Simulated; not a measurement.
C2H8O2Si can be A, `C[SiH2]C(O)O`, or B, `C[SiH2]OCO`.

Isolated molecules relaxed with PBE0-D4/def2-TZVP; ΔE leaves out vibrations. CCSD(T)/CBS is the MP2 limit (def2-TZVPP, def2-QZVPP) plus CCSD(T) − MP2 in def2-TZVPP, frozen cores. DFT in def2-TZVPP. B3LYP here is the variant with VWN-RPA as its local correlation; programs differ in this. Each species was taken in one conformer, which may not be the lowest.

Problem. Which is lower in electronic energy at CCSD(T)/CBS, and by how much? (Best estimate.)

Solution. The program gave: B, by 117.2 kJ/mol.

Problem. Give E(B) − E(A) in kJ/mol with B3LYP, PBE0-D4, CCSD(T)/def2-TZVPP, ωB97M-V, MP2/def2-TZVPP, r2SCAN-D4, PBE-D4. (Estimate.)

Solution. The program gave: B3LYP -118.6, PBE0-D4 -109.3, CCSD(T)/def2-TZVPP -118.2, ωB97M-V -115.1, MP2/def2-TZVPP -121.6, r2SCAN-D4 -115.4, PBE-D4 -101.9. None reverses the order clearly.

Largest T1 diagnostic: 0.011.

In def2-TZVPP, CCSD(T) changes the Hartree–Fock value by +21.2 kJ/mol (the triples alone add +3.0 kJ/mol) and MP2 changes it by +17.8 kJ/mol. From PBE to PBE0 (25 % exact exchange), in def2-TZVPP and without D4, E(B) − E(A) moves by −7.3 kJ/mol.

Wall times of runs on species here (13 atoms): PBE-D4/def2-TZVPP single point (2 runs), 1.9 to 2.4 s each; CCSD(T)/def2-TZVPP single point (2 runs), 2 to 3.5 min each. They ran on 4 threads of Arm Neoverse V2 or Intel Xeon Platinum 8488C. The hosts were shared with other jobs. The program was a development build.
